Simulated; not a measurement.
Values are calculated unless marked as measured or tabulated.
Spin polarisation of the 5f7 shell in neutral americium. Start: [Rn] 5f(up 3.5, down 3.5) 7s2; electrons of 5f are moved from spin down to spin up, other shells keep equal spins. Code: a radial shooting solver on a logarithmic mesh with Libxc functionals. Model: scalar-relativistic Kohn-Sham, PBE, spin-polarised, spherical densities, point nucleus.

moment (Bohr magnetons)  E - E(0) (eV)  e(5f up) (eV)  e(5f down) (eV)  7s down minus up (eV)
0                                0.000         -2.530           -2.530                  0.000
1                               -0.132         -2.781           -2.255                  0.061
2                               -0.526         -3.009           -1.958                  0.122
3                               -1.184         -3.213           -1.636                  0.185
4                               -2.103         -3.389           -1.290                  0.249
5                               -3.283         -3.534           -0.916                  0.316
6                               -4.722         -3.641           -0.508                  0.386
7                               -6.416         -3.691           -0.055                  0.462

At moment 7 the spin-polarisation energy is -6.416 eV and the 5f exchange splitting 3.636 eV, that is 0.519 eV per Bohr magneton; E = -I m^2/4 would give I = 0.524 eV.

Run times: 8 timed runs behind this needed 0.51 to 0.59 s of wall time each (median 0.54 s), on one thread (processor not recorded).
